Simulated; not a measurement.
Reaction (formal loss of a carbene): `C[O][Ga]([F])[F]` → `[CH2]` (triplet) + `[OH][Ga]([F])[F]`

Computed with an electronic-structure code on PBE0-D4/def2-TZVP structures; ΔE is electronic, products minus reactants. CCSD(T)/CBS adds triple-zeta CCSD(T) − MP2 to the extrapolated MP2 energy (def2 sets, frozen cores). This one scheme is used for every species. DFT in def2-TZVPP. B3LYP here is the variant with VWN-RPA as its local correlation; programs differ in this. Triplets are unrestricted, without spin–orbit coupling. For Ga outer-core shells are correlated without core-valence functions, which leaves a few kJ/mol of doubt a bond. Scalar relativity is left out up to krypton. Each species was taken in one conformer, which may not be the lowest.

`C[O][Ga]([F])[F]`:

```xyz
8

C     1.111   -0.616    0.083
O     0.418    0.567    0.439
Ga   -1.249    0.851   -0.013
F    -2.152   -0.319   -0.930
F    -2.066    2.307    0.436
H     1.452   -1.117    0.993
H     1.986   -0.351   -0.517
H     0.499   -1.320   -0.491
```

`[CH2]` (triplet):

Z-matrix (Å, degrees):
```
C
H 1 1.079
H 1 1.079 2 134.9
```

`[OH][Ga]([F])[F]`:

```xyz
5

O     0.931    0.980   -0.046
Ga   -0.270   -0.292   -0.214
F    -0.756   -0.851   -1.776
F    -1.020   -1.040    1.164
H     1.115    1.202    0.871
```

```json
{"level": "PBE-D4", "ΔE (kJ/mol)": "382.2", "difference from CCSD(T)/CBS": "9.3"}
{"level": "r2SCAN-D4", "ΔE (kJ/mol)": "353.1", "difference from CCSD(T)/CBS": "-19.8"}
{"level": "CAM-B3LYP-D4", "ΔE (kJ/mol)": "376.8", "difference from CCSD(T)/CBS": "3.9"}
{"level": "ωB97M-V", "ΔE (kJ/mol)": "377.0", "difference from CCSD(T)/CBS": "4.1"}
{"level": "PBE0", "ΔE (kJ/mol)": "367.3", "difference from CCSD(T)/CBS": "-5.6"}
{"level": "B3LYP", "ΔE (kJ/mol)": "364.4", "difference from CCSD(T)/CBS": "-8.5"}
{"level": "CAM-B3LYP", "ΔE (kJ/mol)": "372.2", "difference from CCSD(T)/CBS": "-0.7"}
{"level": "HF/def2-TZVPP", "ΔE (kJ/mol)": "237.6", "difference from CCSD(T)/CBS": "-135.3"}
{"level": "SCS-MP2/def2-QZVPP", "ΔE (kJ/mol)": "383.3", "difference from CCSD(T)/CBS": "10.4"}
{"level": "HF/CBS(def2)", "ΔE (kJ/mol)": "238.0", "difference from CCSD(T)/CBS": "-134.9"}
{"level": "CCSD(T)/CBS", "ΔE (kJ/mol)": "372.9", "difference from CCSD(T)/CBS": "0"}
```

Largest T1 diagnostic among the species: 0.015.

From r2SCAN to r2SCAN0 (25 % exact exchange), in def2-TZVPP and without D4, ΔE moves by −5.9 kJ/mol. At CCSD(T), def2-SVP lies −6.8 kJ/mol from the extrapolated value and def2-TZVPP −9.4 kJ/mol.

CCSD(T)/CBS has its own doubt, a few kJ/mol and more with outer-core shells, so smaller differences from it don't rank the levels.

Wall-clock times of runs on species here (3 to 8 atoms): PBE0-D4/def2-TZVPP single point (3 runs), 0.5 to 7 s each on 2 to 4 threads; CAM-B3LYP-D4/def2-TZVPP single point (3 runs), 0.51 to 9 s each on 2 to 4 threads; r2SCAN-D4/def2-TZVPP single point (3 runs), 0.91 to 9.5 s each on 2 to 4 threads; wB97M-V/def2-TZVPP single point (3 runs), 1.6 to 22 s each on 2 to 4 threads; MP2/def2-QZVPP single point (2 runs), 6.5 to 46 s each on 4 threads; PBE0-D4/def2-TZVP vibrational analysis (3 runs), 1.9 s to 5.2 min each on 2 to 4 threads. They ran on AMD EPYC 7R13 or Arm Neoverse V1 (where recorded). Some hosts were shared, and the program was a development build.
